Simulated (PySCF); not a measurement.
## Np(61+): ionisation energy

Np(61+) [Ar] 3d10 4s2 4p2 (3P) → Np(62+) [Ar] 3d10 4s2 4p1 (2P), as a difference of total energies. Computed with PySCF 2.14 in an uncontracted even-tempered set (18 s from 9.5 bohr⁻², ratio 2.5; 14 p from 12 bohr⁻², ratio 2.5; 7 d from 22 bohr⁻², ratio 2.5; 4 f from 58 bohr⁻², ratio 2.7; 4 g from 87 bohr⁻², ratio 2.7), with the spin-free X2C one-electron Hamiltonian (Gaussian nucleus). Correlated levels: outer shells: [Ne] frozen; virtual orbitals above 40 to 60 times the deepest correlated orbital energy dropped. The calculations carry no spin-orbit coupling.

```json
{"method": "UHF", "ionisation energy (eV)": "4125.2"}
{"method": "LDA", "ionisation energy (eV)": "4127.7"}
{"method": "PBE", "ionisation energy (eV)": "4127.0"}
{"method": "r2SCAN", "ionisation energy (eV)": "4127.3"}
{"method": "TPSS", "ionisation energy (eV)": "4126.8"}
{"method": "revPBE", "ionisation energy (eV)": "4126.7"}
{"method": "MP2 (outer shells)", "ionisation energy (eV)": "4126.4"}
```

Problem. Estimate what SCS-MP2 (outer shells) gives.

Solution. 4126.2 eV, closest to MP2 (outer shells) among the rows shown.

Problem. Estimate what PBE0 gives.

Solution. 4126.9 eV, closest to TPSS among the rows shown.

Spin-orbit coupling is strong in these open shells (close to jj coupling). The scalar numbers leave it out and a first-order estimate fails, so it can dominate the gap to the real levels.

Breit and QED terms and the two-electron picture change are absent.

For comparison: 4353 ± 12 eV (theoretical estimate listed by NIST; NIST Atomic Spectra Database, ionization energies).
